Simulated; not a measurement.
All numbers were calculated with an electronic-structure code.

`CB(Cl)Br`. The species carries charge 0 and has multiplicity 1. All single points use the PBE0-D4/def2-TZVP geometry.

```xyz
7

C    -0.759    0.120   -0.013
B     0.767   -0.151   -0.062
Cl    1.562   -0.760   -1.491
Br    1.851    0.190    1.483
H    -1.270   -0.137   -0.941
H    -1.213   -0.438    0.812
H    -0.938    1.177    0.211
```

**Question.** What is the dipole moment at B3LYP/def2-TZVPP? (Estimate.)

**Answer.** The calculation gave: 1.41 D, with components (-1.39, 0.20, -0.10) D in this frame, pointing from negative to positive charge.

**Question.** And with PBE, r2SCAN, ωB97M-V? (An estimate is asked.)

**Answer.** The calculation gave: PBE 1.35 D, r2SCAN 1.47 D, ωB97M-V 1.44 D.

**Question.** Give the Mulliken charges with B3LYP, r2SCAN, ωB97M-V in def2-TZVPP. (Estimate.)

**Answer.** The calculation gave: 
```tsv
atom	B3LYP	r2SCAN	ωB97M-V
C1	-0.28	-0.22	-0.30
B2	0.14	0.15	0.07
Cl3	-0.11	-0.11	-0.08
Br4	-0.09	-0.08	-0.06
H5	0.11	0.08	0.12
H6	0.12	0.09	0.13
H7	0.11	0.09	0.13
```

B3LYP here is the variant with VWN-RPA as its local correlation; programs differ in this.

Wall-clock times of runs on this molecule (7 atoms): PBE0-D4/def2-TZVPP single point, 4.9 s; B97M-V/def2-TZVPP single point, 13 s; wB97M-V/def2-TZVPP single point, 16 s; PBE0-D4/def2-TZVP relaxation, 39 s; PBE0-D4/def2-TZVP vibrational analysis, 3.1 min. They ran on 2 threads (processor not recorded). The program was a development build.
